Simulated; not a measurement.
Results of a calculation; reference values are marked as such.
Task: Species: Fr39+. Configuration: [Kr] 4d10 4f2. Level of theory: scalar-relativistic Kohn-Sham, r2SCAN, spin-polarised, spherical densities, finite nucleus; open shells are filled with parallel spins first (spin-orbit coupling, left out, can overturn this in heavy ions); meta-GGA in the generalised Kohn-Sham scheme; Fermi nuclear charge, rms radius 5.6951 fm (a radial shooting solver on a logarithmic mesh with Libxc functionals). Some entries of the table are withheld. Estimate them.

orbital  occ.  eigenvalue (Ry)  <r^2> (bohr^2)
1s down     1        -7572.703       0.0003057
1s up       1        -7572.702       0.0003057
2s up       1        -1484.342        0.004600
2s down     1        -1484.337        0.004600
2p up       3        -1273.171        0.004007
2p down     3        -1273.165        0.004007
3s up       1        -455.0382         0.02915
3s down     1        -454.7194         0.02913
3p up       3        -395.1253         0.03057
3p down     3        -394.7942         0.03054
3d up       5        -339.0001         0.02532
3d down     5        -338.7461         0.02528
4s up       1        -188.7873          0.1240
4s down     1        -188.3648          0.1243
4p up       3        -167.6257          0.1375
4p down     3        -167.2324          0.1378
4d up       5        -145.5413             (1)
4d down     5        -145.1355             (2)
4f up       2              (3)             (4)
4f down     0              (5)             (6)

Result: 
(1) 4d up <r^2> (bohr^2): 0.1411
(2) 4d down <r^2> (bohr^2): 0.1414
(3) 4f up eigenvalue (Ry): -123.6796
(4) 4f up <r^2> (bohr^2): 0.1232
(5) 4f down eigenvalue (Ry): -123.1828
(6) 4f down <r^2> (bohr^2): 0.1236

The calculation behind this took 0.18 s of wall time on one thread (processor not recorded).
